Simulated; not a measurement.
Task: Fr, 87 electrons, occupied as [Hg] 6p5.5 7s1 6d0.5 (fractional occupations, a model configuration). All-electron calculation, non-relativistic Kohn-Sham, SOGGA, spin-polarised, spherical densities, point nucleus; open shells are filled with parallel spins first (spin-orbit coupling, left out, can overturn this in heavy ions); relativity is left out, which matters for an element this heavy. Program: a radial shooting solver on a logarithmic mesh with Libxc functionals. Some entries of the table are withheld. Estimate them.

orbital  occ.  eigenvalue (eV)  <1/r> (bohr^-1)
1s up       1        -89375.15            86.43
1s down     1        -89375.13            86.43
2s up       1        -15290.73            20.44
2s down     1        -15290.71            20.44
2p up       3        -14762.33            20.48
2p down     3        -14762.32            20.48
3s up       1        -3756.257            8.000
3s down     1        -3756.247            8.000
3p up       3        -3501.018            7.962
3p down     3        -3501.006            7.962
3d up       5        -3023.912            7.906
3d down     5        -3023.900            7.906
4s up       1        -896.3700            3.574
4s down     1        -896.3516            3.574
4p up       3        -781.3765            3.494
4p down     3        -781.3568            3.494
4d up       5        -567.7995            3.332
4d down     5        -567.7786            3.332
4f up       7        -274.6488            3.064
4f down     7        -274.6269            3.064
5s up       1        -178.6381            1.601
5s down     1        -178.5862            1.601
5p up       3        -136.7742            1.505
5p down     3        -136.7197            1.505
5d up       5         -65.6099            1.283
5d down     5         -65.5304            1.284
6s up       1              (1)           0.6482
6s down     1              (2)           0.6508
6p up       3         -13.7757              (3)
6p down   2.5         -13.2570              (4)
7s up       1          -2.4103           0.2155
6d up     0.5          -1.4444           0.2958
7p up       0          -1.0216           0.1640

Result: 
(1) 6s up eigenvalue (eV): -24.0532
(2) 6s down eigenvalue (eV): -23.6165
(3) 6p up <1/r> (bohr^-1): 0.5563
(4) 6p down <1/r> (bohr^-1): 0.5598

Run time: the run behind this took 0.26 s (wall time) on one thread (processor not recorded).
